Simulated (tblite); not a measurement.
Parent: `[F:1]/[CH:2]=[C:3](\[SiH3:4])[CH2:5][SiH3:6]` with C2–C3–C5–Si6 99°, C3H9FSi2.

Structures optimised with GFN2-xTB, isolated species. One conformer each, not checked by frequencies here.

```csv
coordinate of the parent,value
F1–C2,1.354 Å
C2=C3,1.323 Å
C3–Si4,1.894 Å
C3–C5,1.491 Å
C5–Si6,1.911 Å
F1–C2–C3,121.4°
C2–C3–Si4,119.3°
C2–C3–C5,120.0°
Si4–C3–C5,120.7°
C3–C5–Si6,111.5°
```

Q: How does the shared frame change in `[O:1]=[C:2]([OH:3])[SiH2:4][CH2:5]/[C:6]([SiH3:7])=[CH:8]\[F:9]` with O1–C2–O3–H 0°, O1–C2–Si4–C5 22°, C2–Si4–C5–C6 -164°, Si4–C5–C6–Si7 100°, C4H9FO2Si2? Atoms pair as F1 = F9, C2 = C8, C3 = C6, Si4 = Si7, C5 = C5, Si6 = Si4 (parent first).

A: 
| parent | relative | value in the relative | change |
| --- | --- | --- | --- |
| F1–C2 | F9–C8 | 1.355 Å | +0.001 |
| C2=C3 | C8=C6 | 1.324 Å | +0.001 |
| C3–Si4 | C6–Si7 | 1.883 Å | -0.011 |
| C3–C5 | C6–C5 | 1.496 Å | +0.005 |
| C5–Si6 | C5–Si4 | 1.905 Å | -0.006 |
| F1–C2–C3 | F9–C8–C6 | 122.3° | +0.9 |
| C2–C3–Si4 | C8–C6–Si7 | 120.5° | +1.2 |
| C2–C3–C5 | C8–C6–C5 | 120.9° | +0.9 |
| Si4–C3–C5 | Si7–C6–C5 | 118.6° | -2.1 |
| C3–C5–Si6 | C6–C5–Si4 | 111.7° | +0.2 |

Of the parent's bonds, C3–Si4 changes most (-0.011 Å). Bonds of the relative outside the shared frame: O1=C2 1.206, C2–O3 1.338, C2–Si4 1.920 Å. Point group C1 → C1.

Q: How does the shared frame change in `[CH3:1][CH2:2][O:3][SiH2:4][CH2:5]/[C:6]([SiH3:7])=[CH:8]/[F:9]` with C1–C2–O3–Si4 -176°, C2–O3–Si4–C5 -178°, O3–Si4–C5–C6 59°, Si4–C5–C6–Si7 81°, C5H13FOSi2? Atoms pair as F1 = F9, C2 = C8, C3 = C6, Si4 = Si7, C5 = C5, Si6 = Si4 (parent first).

A: 
```
   parent   relative  value in the relative  change
    F1–C2      F9–C8                1.356 Å  +0.002
    C2=C3      C8=C6                1.323 Å   0.000
   C3–Si4     C6–Si7                1.891 Å  -0.003
    C3–C5      C6–C5                1.491 Å   0.000
   C5–Si6     C5–Si4                1.902 Å  -0.009
 F1–C2–C3   F9–C8–C6                 121.5°    +0.1
C2–C3–Si4  C8–C6–Si7                 119.7°    +0.4
 C2–C3–C5   C8–C6–C5                 119.8°    -0.2
Si4–C3–C5  Si7–C6–C5                 120.4°    -0.3
C3–C5–Si6  C6–C5–Si4                 111.1°    -0.4
```

Of the parent's bonds, C5–Si6 changes most (-0.009 Å). Bonds of the relative outside the shared frame: C1–C2 1.521, C2–O3 1.401, O3–Si4 1.613 Å. Point group C1 → C1.

Q: How does the shared frame change in `[F:1]/[CH:2]=[C:3](/[SiH3:4])[CH2:5][SiH2:6][S:7][SiH3:8]` with C2–C3–C5–Si6 80°, C3–C5–Si6–S7 82°, C5–Si6–S7–Si8 -179°, C3H11FSSi3? Atoms pair as F1 = F1, C2 = C2, C3 = C3, Si4 = Si4, C5 = C5, Si6 = Si6 (parent first).

A: 
```
   parent   relative  value in the relative  change
    F1–C2      F1–C2                1.358 Å  +0.004
    C2=C3      C2=C3                1.323 Å   0.000
   C3–Si4     C3–Si4                1.886 Å  -0.008
    C3–C5      C3–C5                1.496 Å  +0.005
   C5–Si6     C5–Si6                1.902 Å  -0.009
 F1–C2–C3   F1–C2–C3                 122.3°    +0.9
C2–C3–Si4  C2–C3–Si4                 120.4°    +1.1
 C2–C3–C5   C2–C3–C5                 120.4°    +0.4
Si4–C3–C5  Si4–C3–C5                 119.1°    -1.6
C3–C5–Si6  C3–C5–Si6                 111.2°    -0.3
```

Of the parent's bonds, C3–Si4 and C5–Si6 change most and about equally (-0.009 to -0.008 Å). Bonds of the relative outside the shared frame: Si6–S7 2.152, S7–Si8 2.143 Å. Point group C1 → C1.

Q: How does the shared frame change in `[O:1]=[CH:2][SiH2:3][CH2:4]/[C:5]([SiH3:6])=[CH:7]\[F:8]` with O1–C2–Si3–C4 -9°, C2–Si3–C4–C5 43°, Si3–C4–C5–Si6 -96°, C4H9FOSi2? Atoms pair as F1 = F8, C2 = C7, C3 = C5, Si4 = Si6, C5 = C4, Si6 = Si3 (parent first).

A: 
```tsv
parent	relative	value in the relative	change
F1–C2	F8–C7	1.362 Å	+0.008
C2=C3	C7=C5	1.321 Å	-0.002
C3–Si4	C5–Si6	1.891 Å	-0.003
C3–C5	C5–C4	1.499 Å	+0.008
C5–Si6	C4–Si3	1.902 Å	-0.009
F1–C2–C3	F8–C7–C5	122.4°	+1.0
C2–C3–Si4	C7–C5–Si6	119.9°	+0.6
C2–C3–C5	C7–C5–C4	120.6°	+0.6
Si4–C3–C5	Si6–C5–C4	119.5°	-1.2
C3–C5–Si6	C5–C4–Si3	109.6°	-1.9
```

Of the parent's bonds, F1–C2, C3–C5 and C5–Si6 change most and about equally (-0.009 to +0.008 Å). Bonds of the relative outside the shared frame: O1=C2 1.206, C2–Si3 1.925 Å. Point group C1 → C1.

The numbers are calculated, not measured.

Cost: 5 timed runs behind this (GFN2-xTB geometry optimisation; inputs of 15 to 22 atoms) needed 0.71 to 2.5 s of wall time each (median 1.3 s), on one thread of Arm Neoverse V1 or Intel Xeon at 2.6 GHz. The hosts were shared, so the times are rough.
